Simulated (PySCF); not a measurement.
# How the method moves the HOMO and LUMO of `F/C=C\[CH2][AlH][Br]`

Species: C3H5AlBrF.
Structure used (PBE0-D3(BJ)/def2-SVP), in Å, numbered top down from 1:
```
atom  x, y, z in Å
F1     0.441    1.384   -0.753
C2     1.340    0.794    0.140
C3     1.009   -0.391    0.630
C4    -0.267   -1.067    0.235
Al5   -1.305    0.265   -0.804
Br6   -2.666    1.580    0.465
H7     2.200    1.442    0.298
H8     1.716   -0.842    1.336
H9    -0.804   -1.404    1.138
H10   -0.039   -1.981   -0.342
H11   -1.586    0.192   -2.357
```

Basis pcSseg-1 throughout (PySCF), one geometry. Isolated species at its PBE0-D3(BJ)/def2-SVP geometry (one conformer only). The calculation is non-relativistic, for bromine too.

Problem. How do the orbital energies, the gap and the dipole change with the method?

Solution. 
| method | kind | HOMO (eV) | LUMO (eV) | gap (eV) | μ (D) | SCF cycles |
| --- | --- | --- | --- | --- | --- | --- |
| BLYP | GGA | -6.19 | -1.21 | 4.99 | 3.94 | 14 |
| B97-D | GGA | -6.37 | -1.27 | 5.10 | 4.05 | 13 |
| PBE | GGA | -6.38 | -1.34 | 5.05 | 3.97 | 14 |
| OPBE | GGA | -6.43 | -1.23 | 5.20 | 4.02 | 14 |
| KT2 | GGA | -6.47 | -1.29 | 5.18 | 3.93 | 13 |
| KT3 | GGA | -6.48 | -1.27 | 5.21 | 3.92 | 13 |
| LDA | LDA | -6.49 | -1.56 | 4.93 | 4.02 | 14 |
| BP86 | GGA | -6.49 | -1.44 | 5.05 | 4.02 | 14 |
| B3LYP | global hybrid | -7.37 | -0.55 | 6.82 | 4.10 | 12 |
| B97-2 | global hybrid | -7.41 | -0.38 | 7.02 | 4.16 | 12 |
| PBE0 | global hybrid | -7.65 | -0.32 | 7.33 | 4.16 | 12 |
| mPW1PW91 | global hybrid | -7.68 | -0.34 | 7.34 | 4.17 | 12 |
| BHandHLYP | global hybrid | -8.75 | 0.77 | 9.51 | 4.27 | 11 |
| CAM-B3LYP | range-separated hybrid | -8.92 | 0.85 | 9.77 | 4.19 | 12 |
| wB97X-D | range-separated hybrid | -9.50 | 1.51 | 11.01 | 4.23 | 12 |
| LC-wPBE | range-separated hybrid | -10.34 | 1.97 | 12.31 | 4.30 | 13 |
| HF | Hartree–Fock | -10.55 | 2.82 | 13.37 | 4.51 | 11 |

The HOMO spans 4.36 eV, from BLYP down to HF, and the gap runs from 4.93 eV (LDA) to 13.37 eV (HF). Over the methods BLYP (0 %), B97-D (0 %), PBE (0 %), OPBE (0 %), KT2 (0 %), KT3 (0 %), LDA (0 %), BP86 (0 %), B3LYP (20 %), B97-2 (21 %), PBE0 (25 %), mPW1PW91 (25 %), BHandHLYP (50 %), HF (100 %), a straight line through the gap against the share of exact exchange rises by 0.84 eV for each 10 % (correlation coefficient 0.999). The dipole ranges from 3.92 D (KT3) to 4.51 D (HF). This basis has no diffuse functions.

Cost: 17 timed runs behind this (inputs of 11 atoms) needed 15 to 32 s of wall time each (median 25 s), on one thread of Arm Neoverse V1. Among them: HF/pcSseg-1 NMR shielding, 15 s; B3LYP/pcSseg-1 NMR shielding, 19 s; LDA/pcSseg-1 NMR shielding, 22 s; B97-D/pcSseg-1 NMR shielding, 25 s; OPBE/pcSseg-1 NMR shielding, 26 s; LC-wPBE/pcSseg-1 NMR shielding, 32 s. This isn't a like-for-like benchmark. The hosts were shared with other jobs.
